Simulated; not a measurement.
Values are calculated unless marked as measured or tabulated.
Fractional charge and spin in the 6d shell of bohrium: the spin-up occupation runs from 1 to 2 and the spin-down occupation from 1 to 2; the fullest corner is Bh3+, [Rn] 5f14 6d(up 2, down 2). Code: a radial shooting solver on a logarithmic mesh with Libxc functionals. Model: scalar-relativistic Kohn-Sham, PBE, spin-polarised, spherical densities, point nucleus. Energy (eV) above the fullest corner. The planes named below are the two flat planes that join the four corners, with an edge along up + down = one added electron.

down \ up       1    1.25     1.5    1.75       2
1          84.639  71.434  58.973  47.246  36.244
1.25       71.434  59.025  47.347  36.392  26.150
1.5        58.973  47.347  36.442  26.247  16.752
1.75       47.246  36.392  26.247  16.800   8.039
2          36.244  26.150  16.752   8.039   0.000

Corners above the fullest one (they belong to Bh4+ and the next ion): (up 2, down 1) 36.244 eV, (up 1, down 2) 36.244 eV, (up 1, down 1) 84.639 eV. With half an added electron in each spin the energy lies 0.198 eV from the planes, and with half an added electron in spin up alone -1.468 eV. The planes are only a guide here: the flat-plane condition holds for ground states with one frontier orbital, while this shell is degenerate and averaged over m.

Run times: 15 timed runs behind this took 0.34 to 0.35 s of wall time each (median 0.35 s), on one thread (processor not recorded).
